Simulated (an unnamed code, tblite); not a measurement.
Removing and adding an electron: `C#Cc1ccc(C#Cc2ccccc2)cc1`. The state is a singlet with charge 0. Geometry: PBE-D4/def2-SVP. The unnamed code, gas phase; energy differences of separate SCF runs; the oxidised species was run as a doublet alone; the reduced species was run as a doublet alone.

```xyz
26

C    -6.1747   -0.4430    3.0588
C    -5.0779   -0.3646    2.5161
C    -3.8010   -0.2730    1.8833
C    -3.0182   -1.4343    1.6612
C    -1.7709   -1.3448    1.0432
C    -1.2570   -0.0902    0.6248
C     0.0183    0.0014   -0.0075
C     1.1197    0.0801   -0.5539
C     2.3966    0.1722   -1.1874
C     2.5113    0.0732   -2.5974
C     3.7650    0.1644   -3.2134
C     4.9231    0.3532   -2.4413
C     4.8210    0.4524   -1.0439
C     3.5723    0.3622   -0.4177
C    -2.0411    1.0710    0.8479
C    -3.2884    0.9815    1.4661
H    -7.1416   -0.5114    3.5371
H    -3.4079   -2.4109    1.9826
H    -1.1711   -2.2505    0.8738
H     1.6021   -0.0743   -3.1981
H     3.8397    0.0870   -4.3089
H     5.9069    0.4244   -2.9296
H     5.7257    0.6000   -0.4345
H     3.4880    0.4389    0.6761
H    -1.6514    2.0478    0.5269
H    -3.8882    1.8873    1.6357
```

The xTB rows come from tblite. Single mean-field runs in def2-TZVP are fitted with def2-universal-jkfit. HOMO above LUMO, or a gap near zero within one spin, warns that the state may not be the lowest or that an electron is smeared out.

| level | −HOMO (eV) | vertical IE (eV) | −LUMO (eV) | vertical EA (eV) | HOMO–LUMO gap (eV) | IE − EA (eV) | remarks |
| --- | --- | --- | --- | --- | --- | --- | --- |
| GFN1-xTB | 11.24 | 13.28 | 8.09 | 6.00 | 3.15 | 7.29 | – |
| GFN2-xTB | 10.22 | 12.36 | 7.06 | 4.90 | 3.17 | 7.46 | – |
| BLYP-D4/def2-TZVP | 5.43 | 7.52 | 2.23 | 0.35 | 3.20 | 7.17 | HOMO above zero (-1 doublet), gap within one spin near zero (+1 doublet), gap within one spin near zero (-1 doublet) |

Question: Estimate the rows for PBE-D4/def2-TZVP, PBE0-D4/def2-TZVP.

Answer: 
```tsv
level	−HOMO (eV)	vertical IE (eV)	−LUMO (eV)	vertical EA (eV)	HOMO–LUMO gap (eV)	IE − EA (eV)	remarks
PBE-D4/def2-TZVP	5.63	7.67	2.42	0.48	3.21	7.19	HOMO above zero (-1 doublet), gap within one spin near zero (+1 doublet), gap within one spin near zero (-1 doublet)
PBE0-D4/def2-TZVP	6.53	7.93	1.67	0.34	4.86	7.59	HOMO above zero (-1 doublet)
```

Relaxing the reduced species (PBE-D4/def2-SVP) changes its energy by -0.52 eV at PBE-D4/def2-TZVP, so the adiabatic electron affinity to this nearest minimum is 1.00 eV. At PBE0-D4/def2-TZVP it is 0.82 eV. The highest occupied level of the relaxed charge -1 doublet lies above zero (up to 0.76 eV). By energy differences its removal costs 1.00 eV (each at its own geometry, to the charge 0 singlet, at PBE-D4/def2-TZVP); self-interaction error and the lack of diffuse functions both raise the level.     A HOMO above zero means that the electron is unbound at that level or that self-interaction error raises the level; the energy of removing that electron tells which. Raw xTB energy differences between charge states are shifted by several eV; the methods need an empirical correction for them. Sets without diffuse functions give affinities that are too small.

Wall-clock times with 26 atoms in the input: BLYP-D4/def2-TZVP single point in the unnamed code (3 runs), 4.2 to 4.9 s each on one NVIDIA H100 GPU, with 2 threads; PBE-D4/def2-TZVP single point in the unnamed code (4 runs), 3.2 to 7.5 s each on one NVIDIA H100 GPU, with 2 threads; PBE0-D4/def2-TZVP single point in the unnamed code (3 runs), 3.7 to 11 s each on one NVIDIA H100 GPU, with 2 threads. They ran on 2 threads of AMD EPYC 7R13, plus one NVIDIA H100 GPU. The times give a sense of scale, and aren't a controlled comparison. The hosts and some GPUs were shared, and the unnamed code was a development build.
